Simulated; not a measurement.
`CB(F)O[SiH3]` + `C[S][Mg][Cl]` → `CB(Cl)O[SiH3]` + `C[S][Mg][F]`  (redistribution)

Gas-phase electronic energies from the program, PBE0-D4/def2-TZVP geometries. CBS: MP2 limit from def2 TZ/QZ plus the TZ coupled-cluster correction, frozen cores. Functionals use def2-TZVPP. For Mg outer-core shells are correlated without core-valence functions, which leaves a few kJ/mol of doubt a bond. Each species was taken in one conformer, which may not be the lowest.

`CB(F)O[SiH3]`:

Z-matrix (Å, degrees):
```
C
B 1 1.559
H 1 1.089 2 112.7
H 1 1.094 2 110.2 3 -121.7
H 1 1.094 2 110.2 3 121.7
F 2 1.342 1 119.1 3 179.7
O 2 1.351 1 123.2 3 -0.3
Si 7 1.659 2 131.9 1 180.0
H 8 1.483 7 110.2 2 -61.0
H 8 1.484 7 110.2 2 60.6
H 8 1.481 7 106.4 2 179.8
```

`C[S][Mg][Cl]`:

```xyz
7

C    -0.497   -1.040   -0.483
S     0.661   -0.756    0.902
Mg    0.907    1.506    0.928
Cl    1.132    3.675    0.940
H    -0.087   -0.702   -1.434
H    -0.653   -2.117   -0.544
H    -1.463   -0.566   -0.310
```

`CB(Cl)O[SiH3]`:

Cartesian coordinates in Å:
```
C 0.784 1.756 -0.786
B -0.031 0.672 -0.020
Cl -1.351 1.189 1.074
O 0.211 -0.644 -0.140
Si -0.497 -1.980 0.556
H 1.256 2.446 -0.080
H 1.555 1.318 -1.421
H 0.119 2.367 -1.404
H 0.232 -3.148 0.011
H -0.348 -1.926 2.029
H -1.929 -2.050 0.182
```

`C[S][Mg][F]`:

```xyz
7

C    -1.069    0.298    0.456
S    -0.171    0.740   -1.074
Mg    1.783   -0.412   -0.901
F     3.288   -1.300   -0.768
H    -0.534    0.618    1.350
H    -2.021    0.827    0.423
H    -1.276   -0.770    0.514
```

| level | ΔE (kcal/mol) |
| --- | --- |
| r2SCAN-D4 | 18.9 |
| BHLYP | 22.1 |

**Question.** What does CCSD(T)/CBS give? (Best estimate.)

**Answer.** The program gave: +17.9 kcal/mol. The listed levels differ from it by 1.0, 4.2 kcal/mol.

**Question.** What do rigid-rotor, harmonic-oscillator terms from PBE0-D4/def2-TZVP frequencies (298.15 K, 1 bar) make of the CCSD(T)/CBS value? (Best estimate.)

**Answer.** The program gave: ΔZPE = -0.4 kcal/mol, ΔH = +17.4 kcal/mol, ΔS = -11 J/(mol·K), ΔG = +18.2 kcal/mol. Modes under 50 cm⁻¹ make the entropy rough.

Largest T1 diagnostic among the species: 0.012.

In def2-TZVPP, CCSD(T) changes the Hartree–Fock value by −7.3 kcal/mol (the triples alone add −1.0 kcal/mol) and MP2 changes it by −9.0 kcal/mol. Leaving LDA and LC-ωPBE aside and taking each functional with its dispersion term where it has one, the values, not all of them listed here, spread over 5.8 kcal/mol, from revPBE-D4 to BHLYP-D4. From PBE to PBE0 (25 % exact exchange), in def2-TZVPP and without D4, ΔE moves by +2.2 kcal/mol.

CCSD(T)/CBS has its own doubt, a few kJ/mol and more with outer-core shells, so smaller differences from it don't rank the levels.

Wall times of runs on species here (7 to 11 atoms): revPBE-D4/def2-TZVPP single point (4 runs), 0.95 to 3.8 s each; PBE-D4/def2-TZVPP single point (4 runs), 1.2 to 4.5 s each; BHLYP-D4/def2-TZVPP single point (4 runs), 1.4 to 6 s each; r2SCAN-D4/def2-TZVPP single point (4 runs), 2 to 9 s each; PBE0-D4/def2-TZVP vibrational analysis (4 runs), 46 s to 2.8 min each; CCSD(T)/def2-TZVPP single point (4 runs), 21 s to 2.9 min each. They ran on 2 to 4 threads of Arm Neoverse V1 (where recorded). Some hosts were shared with other jobs. The program was a development build.
